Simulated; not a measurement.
Molecular dynamics of Si$_{20}$H$_{8}$CO

Input file:

```yaml
accuracy: low
crystal:
  lattice:
    - [7.67918, 0.0, 0.0]
    - [0.0, 7.67918, 0.0]
    - [0.0, 0.0, 19.2555]
  atoms:
    - { symbol: H, position: [0.409392, 0.0, 0.0519332] }
    - { symbol: H, position: [0.090608, 0.0, 0.0519332] }
    - { symbol: H, position: [0.909392, 0.0, 0.0519332] }
    - { symbol: H, position: [0.590608, 0.0, 0.0519332] }
    - { symbol: H, position: [0.409392, 0.5, 0.0519332] }
    - { symbol: H, position: [0.090608, 0.5, 0.0519332] }
    - { symbol: H, position: [0.909392, 0.5, 0.0519332] }
    - { symbol: H, position: [0.590608, 0.5, 0.0519332] }
    - { symbol: Si, position: [0.25, 0.0, 0.0968814] }
    - { symbol: Si, position: [0.75, 0.0, 0.0968814] }
    - { symbol: Si, position: [0.25, 0.5, 0.0968814] }
    - { symbol: Si, position: [0.75, 0.5, 0.0968814] }
    - { symbol: Si, position: [0.25, 0.25, 0.1673807] }
    - { symbol: Si, position: [0.75, 0.25, 0.1673807] }
    - { symbol: Si, position: [0.25, 0.75, 0.1673807] }
    - { symbol: Si, position: [0.75, 0.75, 0.1673807] }
    - { symbol: Si, position: [0.0, 0.25, 0.2378801] }
    - { symbol: Si, position: [0.5, 0.25, 0.2378801] }
    - { symbol: Si, position: [0.0, 0.75, 0.2378801] }
    - { symbol: Si, position: [0.5, 0.75, 0.2378801] }
    - { symbol: Si, position: [0.0, 0.0, 0.3083794] }
    - { symbol: Si, position: [0.5, 0.0, 0.3083794] }
    - { symbol: Si, position: [0.0, 0.5, 0.3083794] }
    - { symbol: Si, position: [0.5, 0.5, 0.3083794] }
    - { symbol: Si, position: [0.25, 0.0969069, 0.3768014] }
    - { symbol: Si, position: [0.75, 0.0969069, 0.3768014] }
    - { symbol: Si, position: [0.25, 0.4030931, 0.3581055] }
    - { symbol: Si, position: [0.75, 0.4030931, 0.3581055] }
    - { symbol: C, position: [-0.0032956, 0.2615406, 0.4825714] }
    - { symbol: O, position: [-0.0032956, 0.2615406, 0.5428139] }
basis:
  ecutwfc: 420.0
kpoints:
  mp_grid: { grid: [1, 1, 1] }
hamiltonian:
  xc: pbe
  pseudopotentials: { kind: paw, paw: { folder: soft_1 } }
scf:
  occupations: { method: fermi_dirac, width: 0.05 }
  lower_state_search: "off"
md:
  timestep: 0.5
  n_steps: 350
  ensemble: nve
  initial_velocities: zero
  seed: 614658
  initial_site_velocities:
    - { site: 28, velocity: [0.037726, 0.0, -0.04496] }
    - { site: 29, velocity: [0.037726, 0.0, -0.04496] }
  constraints: [{ sites: [0, 1, 2, 3, 4, 5, 6, 7, 8, 9, 10, 11] }]
```

Launched with:

```bash
$ dft run input.yaml --threads 1 --pin off --max-ram 3072MiB --backend cpu --events-out ev --progress --plain --runs-dir out
```

It starts from an unrelaxed structure (largest force component 1.80 eV/Å).

Output, in part (step lines):

```
md step     0: t =     0.00 fs  T =  2149.0 K  F+E_penalty+E_count = -13645.16874222 eV  E_kin = 4.999968 eV  conserved = -13640.16877387 eV  (16 SCF iters)
md step     1: t =     0.50 fs  T =  2151.2 K  F+E_penalty+E_count = -13645.17388047 eV  E_kin = 5.005098 eV  conserved = -13640.16878246 eV  (9 SCF iters)
md step     2: t =     1.00 fs  T =  2154.0 K  F+E_penalty+E_count = -13645.18052925 eV  E_kin = 5.011730 eV  conserved = -13640.16879876 eV  (9 SCF iters)
md step     3: t =     1.50 fs  T =  2157.4 K  F+E_penalty+E_count = -13645.18843591 eV  E_kin = 5.019615 eV  conserved = -13640.16882076 eV  (9 SCF iters)
md step     4: t =     2.00 fs  T =  2161.2 K  F+E_penalty+E_count = -13645.19725717 eV  E_kin = 5.028411 eV  conserved = -13640.16884599 eV  (9 SCF iters)
md step     5: t =     2.50 fs  T =  2165.2 K  F+E_penalty+E_count = -13645.20659918 eV  E_kin = 5.037728 eV  conserved = -13640.16887123 eV  (4 SCF iters)
md step     6: t =     3.00 fs  T =  2169.3 K  F+E_penalty+E_count = -13645.21606586 eV  E_kin = 5.047173 eV  conserved = -13640.16889324 eV  (3 SCF iters)
md step     7: t =     3.50 fs  T =  2173.2 K  F+E_penalty+E_count = -13645.22531093 eV  E_kin = 5.056402 eV  conserved = -13640.16890919 eV  (4 SCF iters)
[... lines left out ...]
```

The steps, from the saved trajectory:

```json
{"time (fs)": "0", "T (K)": "2149", "potential energy less start (eV)": "0.000", "conserved less start (meV/atom)": "0.00"}
{"time (fs)": "5.5", "T (K)": "2187", "potential energy less start (eV)": "-0.089", "conserved less start (meV/atom)": "0.00"}
{"time (fs)": "11", "T (K)": "2249", "potential energy less start (eV)": "-0.232", "conserved less start (meV/atom)": "0.00"}
{"time (fs)": "16.5", "T (K)": "2316", "potential energy less start (eV)": "-0.388", "conserved less start (meV/atom)": "0.00"}
{"time (fs)": "22", "T (K)": "2326", "potential energy less start (eV)": "-0.413", "conserved less start (meV/atom)": "-0.02"}
{"time (fs)": "27.5", "T (K)": "2072", "potential energy less start (eV)": "0.178", "conserved less start (meV/atom)": "-0.03"}
{"time (fs)": "33", "T (K)": "1569", "potential energy less start (eV)": "1.351", "conserved less start (meV/atom)": "0.02"}
{"time (fs)": "38.5", "T (K)": "1684", "potential energy less start (eV)": "1.082", "conserved less start (meV/atom)": "-0.01"}
{"time (fs)": "44", "T (K)": "2083", "potential energy less start (eV)": "0.151", "conserved less start (meV/atom)": "-0.04"}
{"time (fs)": "49.5", "T (K)": "2004", "potential energy less start (eV)": "0.337", "conserved less start (meV/atom)": "-0.02"}
{"time (fs)": "55", "T (K)": "1729", "potential energy less start (eV)": "0.976", "conserved less start (meV/atom)": "-0.01"}
{"time (fs)": "60.5", "T (K)": "1485", "potential energy less start (eV)": "1.545", "conserved less start (meV/atom)": "0.00"}
{"time (fs)": "66", "T (K)": "1377", "potential energy less start (eV)": "1.795", "conserved less start (meV/atom)": "-0.01"}
{"time (fs)": "71.5", "T (K)": "1315", "potential energy less start (eV)": "1.941", "conserved less start (meV/atom)": "0.00"}
{"time (fs)": "77", "T (K)": "1321", "potential energy less start (eV)": "1.927", "conserved less start (meV/atom)": "0.00"}
{"time (fs)": "82.5", "T (K)": "1359", "potential energy less start (eV)": "1.838", "conserved less start (meV/atom)": "-0.01"}
{"time (fs)": "88", "T (K)": "1385", "potential energy less start (eV)": "1.778", "conserved less start (meV/atom)": "0.00"}
{"time (fs)": "93.5", "T (K)": "1468", "potential energy less start (eV)": "1.584", "conserved less start (meV/atom)": "-0.01"}
{"time (fs)": "99", "T (K)": "1505", "potential energy less start (eV)": "1.497", "conserved less start (meV/atom)": "-0.02"}
{"time (fs)": "104.5", "T (K)": "1444", "potential energy less start (eV)": "1.639", "conserved less start (meV/atom)": "0.00"}
{"time (fs)": "110", "T (K)": "1369", "potential energy less start (eV)": "1.815", "conserved less start (meV/atom)": "-0.01"}
{"time (fs)": "115.5", "T (K)": "1239", "potential energy less start (eV)": "2.116", "conserved less start (meV/atom)": "-0.01"}
{"time (fs)": "121", "T (K)": "1081", "potential energy less start (eV)": "2.486", "conserved less start (meV/atom)": "0.00"}
{"time (fs)": "126.5", "T (K)": "983", "potential energy less start (eV)": "2.711", "conserved less start (meV/atom)": "-0.01"}
{"time (fs)": "132", "T (K)": "888", "potential energy less start (eV)": "2.933", "conserved less start (meV/atom)": "-0.01"}
{"time (fs)": "137.5", "T (K)": "824", "potential energy less start (eV)": "3.082", "conserved less start (meV/atom)": "0.00"}
{"time (fs)": "143", "T (K)": "859", "potential energy less start (eV)": "3.000", "conserved less start (meV/atom)": "-0.01"}
{"time (fs)": "148.5", "T (K)": "903", "potential energy less start (eV)": "2.900", "conserved less start (meV/atom)": "0.00"}
{"time (fs)": "154", "T (K)": "962", "potential energy less start (eV)": "2.761", "conserved less start (meV/atom)": "-0.01"}
{"time (fs)": "159.5", "T (K)": "1007", "potential energy less start (eV)": "2.656", "conserved less start (meV/atom)": "-0.02"}
{"time (fs)": "165", "T (K)": "948", "potential energy less start (eV)": "2.795", "conserved less start (meV/atom)": "0.00"}
{"time (fs)": "170.5", "T (K)": "854", "potential energy less start (eV)": "3.014", "conserved less start (meV/atom)": "-0.01"}
```

All steps were run. The conserved energy stayed within 0.04 meV per atom of its start (net change -0.0051 meV per atom), so the integration is sound. A run of 0.17 ps of so small a system gives no equilibrium averages. Limits of this set-up: coarse k mesh, thin slab, slab without dipole correction, no dispersion correction for a molecule that may bind weakly, low accuracy level.

Mean squared displacements from the first frame to the last: H 0.00 Å², Si 0.68 Å², C 12.08 Å², O 22.98 Å².

Last frame:

```xyz
30
Lattice="7.6792 0.0000 0.0000 0.0000 7.6792 0.0000 0.0000 0.0000 19.2555" Properties=species:S:1:pos:R:3
H 3.144 0.000 1.000
H 0.696 0.000 1.000
H 6.983 0.000 1.000
H 4.535 0.000 1.000
H 3.144 3.840 1.000
H 0.696 3.840 1.000
H 6.983 3.840 1.000
H 4.535 3.840 1.000
Si 1.920 0.000 1.865
Si 5.759 0.000 1.865
Si 1.920 3.840 1.865
Si 5.759 3.840 1.865
Si 1.890 1.968 3.154
Si 5.764 1.953 3.122
Si 1.928 5.835 3.162
Si 5.903 5.684 3.175
Si -0.007 2.073 4.510
Si 3.805 2.085 4.476
Si -0.033 5.816 4.518
Si 4.065 5.845 4.414
Si 0.288 0.005 5.555
Si 4.202 0.123 5.550
Si -0.155 3.919 5.724
Si 4.322 3.843 5.804
Si 2.237 -1.092 5.929
Si 6.193 0.697 6.814
Si 2.184 4.548 4.887
Si 6.138 3.414 7.526
C 3.058 0.798 8.238
O 4.100 1.313 8.110
```

Run time: 29 min on 1 thread of Arm Neoverse V1, on a shared host, peak memory 0.83 GiB.
